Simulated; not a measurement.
Reaction (ligand exchange at a B–N bond): `B[N]1[CH2][AlH]1` + `C=C([SiH3])S` → `BSC(=C)[SiH3]` + `[CH2]1[NH][AlH]1`

Computed with an electronic-structure code on PBE0-D4/def2-TZVP structures; ΔE is electronic, products minus reactants. CCSD(T)/CBS adds triple-zeta CCSD(T) − MP2 to the extrapolated MP2 energy (def2 sets, frozen cores). Functionals use def2-TZVPP. B3LYP here is the variant with VWN-RPA as its local correlation; programs differ in this. One conformer a species, not always the lowest.

```tsv
level	ΔE (kcal/mol)	difference from CCSD(T)/CBS
PBE-D4	6.8	-0.5
r2SCAN-D4	7.6	0.3
PBE0-D4	7.2	-0.1
B3LYP-D4	9.0	1.7
ωB97X-V	8.4	1.1
ωB97M-V	8.5	1.2
B2PLYP	9.0	1.7
PBE	7.3	0.0
r2SCAN	7.7	0.4
PBE0	7.6	0.3
B3LYP	9.8	2.5
HF/def2-TZVPP	11.7	4.4
MP2/def2-TZVPP	7.9	0.6
SCS-MP2/def2-TZVPP	8.9	1.6
CCSD/def2-TZVPP	8.8	1.5
CCSD(T)/def2-TZVPP	8.0	0.7
HF/def2-QZVPP	11.8	4.5
MP2/def2-QZVPP	7.5	0.2
SCS-MP2/def2-QZVPP	8.5	1.2
HF/CBS(def2)	11.8	4.5
MP2/CBS(def2)	7.2	-0.1
CCSD/CBS(def2)	8.1	0.8
CCSD(T)/CBS	7.3	0
```

Largest T1 diagnostic among the species: 0.015.

The D4 term adds −0.8 kcal/mol with B3LYP and −0.4 kcal/mol with PBE0; it sums over pairs of atoms, weighted by their polarisabilities, and B3LYP, whose exchange is more repulsive, gets the larger term. In def2-TZVPP, CCSD(T) changes the Hartree–Fock value by −3.7 kcal/mol (the triples alone add −0.8 kcal/mol) and MP2 changes it by −3.8 kcal/mol.

CCSD(T)/CBS has its own doubt, a few kJ/mol and more with outer-core shells, so smaller differences from it don't rank the levels.

Wall-clock times of runs on species here (7 to 12 atoms): PBE-D4/def2-TZVPP single point (4 runs), 1.4 to 3.5 s each on 2 to 4 threads; r2SCAN-D4/def2-TZVPP single point (4 runs), 2.6 to 7.5 s each on 2 to 4 threads; MP2/def2-QZVPP single point (4 runs), 7.5 to 37 s each on 2 to 4 threads; PBE0-D4/def2-TZVP vibrational analysis (3 runs), 42 s to 2.9 min each on 2 threads. They ran on Arm Neoverse V1 or Arm Neoverse V2. The hosts were shared, so the times are rough. The program was a development build.
